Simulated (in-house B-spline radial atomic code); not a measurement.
Values are calculated unless marked as measured or tabulated.
# Extrapolating the RPA correlation energy in partial waves: Ra

All-electron RPA on PBE0 orbitals from a B-spline radial code for spherical atoms, scalar-relativistic (spin-free one-electron X2C), finite nucleus, configuration [Rn] 7s2. Without the two-electron picture change, the correlation of inner shells comes somewhat too large for so heavy an element. With empty states up to angular momentum L the sums are:

```csv
L,E_c(L) (hartree)
5,-6.643829
6,-7.074209
7,-7.308481
```

For large l each further wave adds A/(l + 1/2)⁴, because the basis must build the cusp where two electrons meet.

Problem. Estimate the limit from L = 6 and L = 7.

Solution. Wave 7 adds -0.234272, against a sum of (l + 1/2)⁻⁴ of 3.16049e-04, so A = -741.25. The sum over l > 7 is ζ(4, 8.5) = 6.4602e-04, close to 1/(3 × 8³) = 6.5104e-04. The tail is -0.478866 and the limit -7.78735 hartree.

Problem. How good is the estimate?

Solution. A run to L = 11 sums to -7.60218 and extrapolates to -7.70842 hartree, 11.19 millihartree from the run before, so it has not settled and is itself too deep. The estimate differs from that by -78.93 millihartree, while the bare sum at L = 7 misses 399.9 millihartree (5.2 %).

Run times: 7 timed runs behind this took 2.8 to 6 s of wall time each (median 4.2 s), on one thread of Intel Xeon 6975P-C (Granite Rapids). The hosts were shared with other jobs.
